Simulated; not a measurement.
Reactions of `[AgH]`.

Computed with an electronic-structure code on PBE0-D4/def2-TZVP structures; ΔE is electronic, products minus reactants. CCSD(T)/CBS adds triple-zeta CCSD(T) − MP2 to the extrapolated MP2 energy (def2 sets, frozen cores). This one scheme is used for every species, atoms too. Double bonds are as drawn, so ΔE can hold a change between cis and trans. DFT in def2-TZVPP. B3LYP here is the variant with VWN-RPA as its local correlation; programs differ in this. No spin–orbit coupling; open shells (•) take unrestricted orbitals. Elements past krypton have def2 core potentials. For Ag, I, Li, Mg outer-core shells are correlated without core-valence functions, so the limit isn't a true one: a few kJ/mol of doubt a bond, and 10 to 20 or more in all where bonds break to atoms. Each species was taken in one conformer, which may not be the lowest.

```
                                                                                               reaction  B3LYP-D4 (kcal/mol)  r2SCAN-D4 (kcal/mol)  PBE0-D4 (kcal/mol)
                                                 `[AgH]` + `N/C=C\[SiH2]I` → `[Ag][I]` + `N/C=C/[SiH3]`                -15.5                 -13.9               -15.6
                                                                                     `[AgH]` → Ag• + H•                 55.5                  57.4                52.8
`[AgH]` + `[SiH3][N]([SiH3])[Mg][N]([SiH3])[SiH3]` → `[SiH3][N]([SiH3])[Ag]` + `[MgH][N]([SiH3])[SiH3]`                 24.8                  27.7                25.7
                                                                                `[AgH]` + H• → Ag• + H₂                -54.8                 -50.2               -51.7
                                                                 `[AgH]` + `F[C](F)F`• → Ag• + `FC(F)F`                -54.9                 -49.7               -55.5
                                                                       `[AgH]` + `[SiH3]`• → Ag• + SiH₄                -40.0                 -34.7               -39.2
                                            `[AgH]` + `CS[Si](Cl)(Cl)SC` → `C[S][Ag]` + `CS[SiH](Cl)Cl`                  0.6                   1.1                 1.1
                                      `[AgH]` + `CO[Si](N)([SiH3])Cl` → `[Cl][Ag]` + `CO[SiH](N)[SiH3]`                  5.3                   6.9                 4.7
                                                                  `[AgH]` + `[Li][I]` → `[Li][Ag]` + HI                 19.5                  22.4                21.7
```

(1) Give the CCSD(T)/CBS values in the same order. (An estimate is asked.)

Largest T1 diagnostic: 0.028, for `[Li][Ag]`, so its coupled-cluster energy is less sure.

Answers

(1) The calculation gave: -18.1, 56.3, 27.5, -53.8, -58.2, -41.0, -0.6, 3.2, 20.1 kcal/mol.

Wall-clock times of runs on species here (2 to 19 atoms): PBE0-D4/def2-TZVPP single point (21 runs), 0.05 to 9.5 s each on 2 to 4 threads, plus one NVIDIA H100 GPU for 4 of the runs; r2SCAN-D4/def2-TZVPP single point (21 runs), 0.2 to 12 s each on 2 to 4 threads, plus one NVIDIA H100 GPU for 4 of the runs; CCSD(T)/def2-TZVPP single point (21 runs), 0.1 s to 7.1 min each on 2 to 4 threads, plus one NVIDIA H100 GPU for 6 of the runs; PBE0-D4/def2-TZVP vibrational analysis (17 runs), 0.15 s to 8.4 min each on 2 to 4 threads, plus one NVIDIA H100 GPU for one of the runs. They ran on various AMD EPYC, Arm Neoverse and Intel Xeon processors (where recorded). Some hosts and some GPUs were shared with other jobs. The program was a development build.
